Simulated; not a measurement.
The cobalt ion Co3+, 24 electrons, occupied as [Ar] 3d6.

Method: non-relativistic Kohn-Sham, BLYP, spin-unpolarised, spherical densities, point nucleus; computed with a radial shooting solver on a logarithmic mesh with Libxc functionals.

Energy parts (eV):
part                      energy
total                 -37564.153
kinetic                37538.525
electron-nucleus      -88586.446
Hartree                15065.272
exchange-correlation   -1581.503

Orbitals (lengths in bohr, moments of r in powers of bohr; r(90%) holds 90 % of the orbital's charge):
| orbital | occ. | eigenvalue (eV) | r(90%) | <r> |
|---|---|---|---|---|
| 1s | 2 | -7557.549 | 0.101 | 0.05691 |
| 2s | 2 | -922.4261 | 0.400 | 0.2588 |
| 2p | 6 | -806.2525 | 0.370 | 0.2262 |
| 3s | 2 | -137.9262 | 1.16 | 0.7772 |
| 3p | 6 | -103.0262 | 1.24 | 0.8087 |
| 3d | 6 | -45.4270 | 1.58 | 0.9386 |
| 4s | 0 | -32.4289 | 3.22 | 2.217 |
| 4p | 0 | -25.1503 | 3.69 | 2.526 |

The highest occupied level is 3d at -45.427 eV. The density falls to 0.001 e/bohr^3 at r = 2.72 bohr. Virial ratio -V/T = 2.00068.

Timing: the run behind this needed 0.07 s on one thread (processor not recorded).
